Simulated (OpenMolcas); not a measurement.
## Yb V: CASPT2 settings compared

```json
{
 "Program": "OpenMolcas 26.06",
 "Basis": "ANO-R3 [9s8p5d5f3g2h]",
 "Scalar Hamiltonian": "X2C, finite nucleus",
 "Active space": "12 electrons in 7 orbitals (4f)",
 "State averaging": "2S+1 = 3 even, 21 roots; 2S+1 = 1 even, 27 roots kept (CI in the orbitals of an earlier block)",
 "Spin-orbit coupling": "state interaction with AMFI integrals over the reference wave functions, term energies averaged over their components"
}
```

Methods on the same reference wave functions:
A. CASSCF
B. SS-CASPT2, IPEA 0.6 Eh, real shift 0.4 Eh (closed shells correlated: 4d 5s 5p)
C. SS-CASPT2, IPEA 0.1 Eh, real shift 0.05 Eh (closed shells correlated: none)
D. SS-CASPT2, IPEA 0 Eh, sigma2 regulariser 0.05 Eh (closed shells correlated: 5s 5p)

Energies in cm⁻¹ above 4f¹² ³H₆, the measured ground level; measured values from the list in Tchang-Brillet, Wyart, Meftah and Ait Mammar, Atoms 6, 52 (2018).

```csv
Level,A,B,C,D,Measured
4f¹² ³H₆,0.0,0.0,0.0,0.0,0.0
4f¹² ³F₄ [55 %],7284,6060,6450,6040,
4f¹² ³H₅,9692,9730,9710,9720,9580
4f¹² ³H₄ [57 %],15197,14610,14760,14600,14405
4f¹² ³F₃,18291,16310,16910,16160,16372
4f¹² ³F₂,19588,16970,17880,16950,16877
4f¹² ¹G₄ [56 %],25035,24760,24830,24890,24193
4f¹² ¹I₆,45245,40270,43050,41770,39038
4f¹² ³P₁,49821,42300,45040,42630,41081
4f¹² ³P₂ [59 %],50933,44390,46780,44750,43120
4f¹² ³P₀,51382,43860,46600,44190,39792
```

Deviations, from unrounded energies. A percentage is the sum of absolute deviations over the sum of measured energies, with the sign that they share, or ± where signs differ.

```tsv
Against measurement	Levels	A	B	C	D
mean absolute deviation (cm-1)	9	4500	990	2300	1300
fine structure of the ground term (%)	2	+3.8	+1.5	+2.0	+1.4
other terms of the ground configuration (%)	7	+18.1	±3.9	+9.3	±5.1
```

B lies closest to measurement on these levels and A furthest from it. The largest miss of B in the table is 4f¹² ³P₀, by +4100 cm-1. The ranking rests on the paired levels alone, and a cruder setting can come out closer through cancelling errors.

Among B to D the level of the table that moves most is 4f¹² ¹I₆, by 2800 cm-1 (lowest in B, highest in C).

The two smallest mean deviations differ by little beside CASPT2's spread within terms, so their order carries little weight.

From A to B the spin-free energies of the other terms of 4f¹² shown, above ³H, scale by factors of 0.77 to 0.98.

The lowest spin-free term lies below A's lowest term by 1.746 hartree in B, 0.554 hartree in C, 1.103 hartree in D.

The pairing of single computed levels and their measured partners. Energies are in cm⁻¹, with the miss, computed minus measured, in parentheses; the term weight is the lowest over the columns.

```csv
Level,Measured,A,B,C,D,Term weight %,Paired by,Pair
4f¹² ³P₁,41081,49821 (+8740),42300 (+1219),45040 (+3959),42630 (+1549),100,name (listed term from a fit),firm
4f¹² ³P₀,39792,51382 (+11590),43860 (+4068),46600 (+6808),44190 (+4398),100,name (listed term from a fit),firm
```

"Name" means that the configuration has one term of that name, and list and calculation one level of it with that J. These measured values were read from a digital text, not a scan. As paired, the computed order differs from the listed one for the levels of 4f¹² ³P. The spin-orbit step lacks a higher ¹S term of 4f¹², which would mix with 4f¹² ³P₀ and lower it. The pairing is firm, so the calculation misses by these amounts.

CASPT2 breaks the degeneracy within a term, and the mean is taken; among the terms shown or strongly mixed into the levels shown the widest spread is 1000 cm-1 (4f¹² ¹I, D). Terms from blocks run as CI alone lack orbitals of their own. Some firmly paired levels miss their measured energy by over 15 % even with CASPT2 (concerns C). The CASPT2 spread within a term exceeds the gap to the next term for 4f¹² ³P and 4f¹² ¹I, so the order of their levels is uncertain (concerns D). Computed and measured levels are paired by configuration, term and J, however far they differ. A level stays unpaired where the measured list used here lacks it, where its name finds no single partner or where under 55 % of it is one term. A level without a partner can miss by more than the paired ones, and the real levels can be mixed otherwise than the computed ones. Only configurations of the active space appear. Levels that lie high or do not pair safely by name in every column are left out.

The term weight is that of the spin-free term in the level, not the purity of its configuration. A share in square brackets marks a mixed level and gives the weight of the term that names it, the lowest over the columns.

Timing: 4 timed runs behind this needed 40 s to 3.6 min of wall time each, on one thread of Arm Neoverse N1. Launch command: `OMP_NUM_THREADS=1 MOLCAS_MEM=2252 MOLCAS_PROJECT=a pymolcas a.inp > a.log`. The hosts were shared with other jobs.
